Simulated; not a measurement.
Results of a calculation; reference values are marked as such.
Rf XIII, configuration [Rn] 5f5 6f1 (not the ground configuration).

Level of theory: Dirac Kohn-Sham, PBEsol, spin-unpolarised, spherical densities, finite nucleus; open shells fill j = l - 1/2 first; Fermi nuclear charge, rms radius 5.95 fm (estimated from 0.836 A^(1/3) + 0.57 fm) (a radial shooting solver on a logarithmic mesh with Libxc functionals).

Energy parts (eV):
| part | energy |
|---|---|
| total | -1051878.04 |
| kinetic | 1395897.63 |
| electron-nucleus | -2793088.50 |
| Hartree | 361248.02 |
| exchange-correlation | -15935.19 |

Orbitals (lengths in bohr, moments of r in powers of bohr; r(90%) holds 90 % of the orbital's charge):
orbital  occ.  eigenvalue (eV)  r(90%)   <1/r>       <r^4>      <r>
1s1/2       2        -157323.2  0.0212   155.7   9.903e-08  0.01125
2s1/2       2        -31070.48  0.0741   40.66  0.00001251  0.04627
2p1/2       2        -30162.83  0.0632   40.86   6.800e-06  0.03663
2p3/2       4        -22976.28  0.0792   26.31  0.00001647  0.04864
3s1/2       2        -8330.317   0.180   14.52   0.0004455   0.1214
3p1/2       2        -7899.415   0.172   14.48   0.0003666   0.1130
3p3/2       4        -6191.525   0.202   10.61   0.0006947   0.1344
3d3/2       4        -5514.771   0.179   10.51   0.0004255   0.1151
3d5/2       6        -5197.505   0.187   9.847   0.0005050   0.1211
4s1/2       2        -2454.012   0.374   6.227    0.008525   0.2611
4p1/2       2        -2249.667   0.373   6.132    0.008371   0.2574
4p3/2       4        -1776.786   0.429   4.806     0.01464   0.2975
4d3/2       4        -1455.721   0.428   4.638     0.01430   0.2900
4d5/2       6        -1373.805   0.444   4.402     0.01649   0.3012
4f5/2       6        -951.4560   0.431   4.177     0.01447   0.2818
4f7/2       8        -928.1051   0.438   4.089     0.01546   0.2871
5s1/2       2        -768.7483   0.734   2.873      0.1283   0.5217
5p1/2       2        -681.1135   0.756   2.770      0.1433   0.5334
5p3/2       4        -550.2469   0.863   2.271      0.2442   0.6105
5d3/2       4        -420.2324   0.933   2.080      0.3293   0.6499
5d5/2       6        -400.1010   0.966   1.990      0.3773   0.6728
6s1/2       2        -285.8754    1.42   1.370       1.799    1.019
6p1/2       2        -252.7738    1.50   1.289       2.239    1.073
5f5/2       5        -247.2775    1.15   1.664      0.7394   0.7752
5f7/2       0        -243.0176    1.17   1.634      0.7858   0.7876
6p3/2       4        -218.1765    1.69   1.098       3.627    1.214
6d3/2       0        -171.9457    1.92  0.9634       5.965    1.369
6d5/2       0        -166.9904    1.97  0.9325       6.658    1.408
7s1/2       0        -144.0209    2.50  0.7462       17.79    1.822
7p1/2       0        -130.4775    2.66  0.7023       22.67    1.933
7p3/2       0        -117.9633    2.92  0.6247       33.19    2.130
6f5/2       1        -117.2555    2.48  0.7491       16.29    1.747
6f7/2       0        -116.2372    2.50  0.7412       16.94    1.765
7f5/2       0         -73.7129    4.09  0.4618       126.5    2.945
7f7/2       0         -73.2355    4.12  0.4585       130.0    2.965

The highest occupied level is 6f5/2 at -117.26 eV. The configuration is held as typed, so some empty levels lie below it. The density falls to 0.001 e/bohr^3 at r = 2.87 bohr. The electron density at the nucleus is 1.717e+07 e/bohr^3.

Time and hardware: the run behind this took 0.23 s (wall time) on one thread of Arm Neoverse V1. The host was shared with other jobs, which can slow a run.
